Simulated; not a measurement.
Cartesian coordinates (Å):
SMILES: C(=B/O)/B
```xyz
8

B     -1.2573    -0.3567     0.0000
C     -0.3520     0.8221     0.2159
B      0.9065     0.3389    -0.1406
O      2.0308    -0.1925    -0.5514
H     -0.8011    -1.3925    -0.4064
H     -2.4302    -0.3118     0.2232
H     -0.6517     1.7914     0.5799
H      2.5550    -0.6989     0.0794
```
Charge 0, multiplicity 1.

Computed with frozen-core CCSD(T)/cc-pVTZ // B3LYP-D3(BJ)/def2-TZVP.

| Item | Result |
|---|---|
| HF energy | -164.49207 Ha |
| MP2 correlation energy | -0.59196 Ha |

Q: Estimate the CCSD correlation energy, the (T) correction, the total energy and the T1 diagnostic.

A: 
```
Property                        Result
-----------------------  -------------
CCSD correlation energy    -0.61802 Ha
(T) correction             -0.02628 Ha
CCSD(T) total energy     -165.13637 Ha
T1 diagnostic                    0.014
```
